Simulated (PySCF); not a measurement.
**Deuteron quadrupole couplings in `FC(F)=C(F)[C@@H]1C[CH2][AlH][CH2]1`**

Species: C6H8AlF3.
Cartesian coordinates in Å at the PBE0-D3(BJ)/def2-SVP level; atoms count from 1:
```xyz
18
C6H8AlF3 angstrom
F      2.1287   -1.7735    1.8206
C      2.4469   -1.3474    0.6165
F      3.6357   -1.7596    0.2515
C      1.6435   -0.5865   -0.1249
F      2.0730   -0.2197   -1.3394
C      0.2960   -0.0860    0.2609
C     -0.8017   -0.6810   -0.6548
C     -2.1819   -0.0833   -0.3367
Al    -1.7051    1.7706    0.1148
C      0.2314    1.4599    0.2486
H      0.1089   -0.4423    1.2881
H     -0.7866   -1.7811   -0.5699
H     -0.5254   -0.4510   -1.6992
H     -2.9126   -0.2573   -1.1415
H     -2.6072   -0.5681    0.5643
H     -2.5767    3.0843    0.3185
H      0.7090    1.8285   -0.6804
H      0.7982    1.9063    1.0798
```

Level: PBE0/pcSseg-1 (PySCF, non-relativistic); Q(2H) = 0.00286 b; rigid geometry, the same for H and D, with no vibrational averaging.

Question: Rank these positions by the coupling χzz of a deuteron there, largest first.
A. H16 (Al–H hydrogen)
B. H11 (methine hydrogen)
C. H14 (methylene hydrogen)
D. H17 (methylene hydrogen)

Answer: C (203 kHz), D (193 kHz), B (187 kHz), A (73 kHz).

Question: Tabulate Vzz, the asymmetry η and χzz = 234.96 MHz × Q × Vzz for every hydrogen position.

Answer: 
| atom | bonded to | bond length (Å) | Vzz (au) | η | χzz (kHz) |
| --- | --- | --- | --- | --- | --- |
| H11 | C6 | 1.103 | 0.2785 | 0.06 | 187 |
| H12 | C7 | 1.103 | 0.2853 | 0.02 | 192 |
| H13 | C7 | 1.105 | 0.2810 | 0.01 | 189 |
| H14 | C8 | 1.101 | 0.3025 | 0.07 | 203 |
| H15 | C8 | 1.108 | 0.2903 | 0.06 | 195 |
| H16 | Al9 | 1.590 | 0.1084 | 0.07 | 73 |
| H17 | C10 | 1.108 | 0.2874 | 0.06 | 193 |
| H18 | C10 | 1.101 | 0.3017 | 0.07 | 203 |

Question: Average by the element that carries the hydrogen.

Answer: on C: 195 kHz over 7 positions, mean bond length 1.104 Å; on Al: 73 kHz over 1 position, mean bond length 1.590 Å.

One conformer (not necessarily the lowest) at the PBE0-D3(BJ)/def2-SVP geometry, without solvent, vibrations or thermal averaging. The small basis limits the accuracy of the gradients.

These values come from a run that also computed NMR shieldings. The run took 38 s of wall time on Arm Neoverse V2, one thread (shared host), and the process peaked at 1.0 GiB of memory.
